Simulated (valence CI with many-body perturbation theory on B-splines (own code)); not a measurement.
**Energy levels of Lv LXXVII**

Computed by valence CI with perturbative core correlation (CI+MBPT): four valence electrons over a frozen Dirac-Fock core [Kr], radial functions for each j: 7 s, 7 p, 8 d, 6 f, 4 g, 1 h, with the one-electron correlation potential Σ1 (screened to all orders), the two-electron term Σ2, the three-electron term Σ3, Breit, model QED; selected single and double excitations, second order for the rest, scaled by the run's own slope (own B-spline code, finite nucleus).

The last digits are not significant, and no measured levels were compared; by estimate large intervals hold to a few tenths of a per cent, small ones and those within an open d or f shell to about a per cent. The list stops below the first excitations out of the core. Only levels of the ground parity were solved; by the run's estimate the other parity begins above the list, which can be wrong where configurations are misplaced. The start configuration was taken from a lighter ion of the sequence.

Levels 1 to 5 of 5, with energies above the lowest level, (4d3/2^4) J=0. "Leading %" is the weight of the configuration and term that name the level; weights of strongly mixed levels are sums over their largest components and can fall short, so below about 35 % the name and the second component can differ from the true leading terms, or belong to a minority configuration. In the jj column 3d3/2^4 stands for four electrons in 3d with j = 3/2. Lifetimes count E1, E2, E3, M1 and M2 decay at the calculated energies, and are blank where another channel may lead or the interval is too uncertain; long ones can be off by a factor of two.

| No. | Configuration | Term | J | E (eV) | Leading % | Leading jj | Lifetime |
| --- | --- | --- | --- | --- | --- | --- | --- |
| 1 | 4d4 | 3P | 0 | 0.00 | 62 | 4d3/2^4 (100 %) |  |
| 2 | 4d4 | 5D | 1 | 182.04 | 51 | 4d3/2^3 4d5/2 (100 %) | 14.3 ns |
| 3 | 4d4 | 1G | 4 | 191.09 | 28 | 4d3/2^3 4d5/2 (100 %) |  |
| 4 | 4d4 | 1D | 2 | 194.31 | 23 | 4d3/2^3 4d5/2 (100 %) | 4.61 μs |
| 5 | 4d4 | 3F | 3 | 196.28 | 33 | 4d3/2^3 4d5/2 (100 %) |  |

The ionisation energy to 4d3 2D_3/2 of the next ion comes out as 6187 eV. All 5 levels together are meant to be complete up to 267.51 eV.

Cost: the calculation behind this needed 40 s (wall time) on one thread of Arm Neoverse V1. The host was shared with other jobs, which can slow a run.
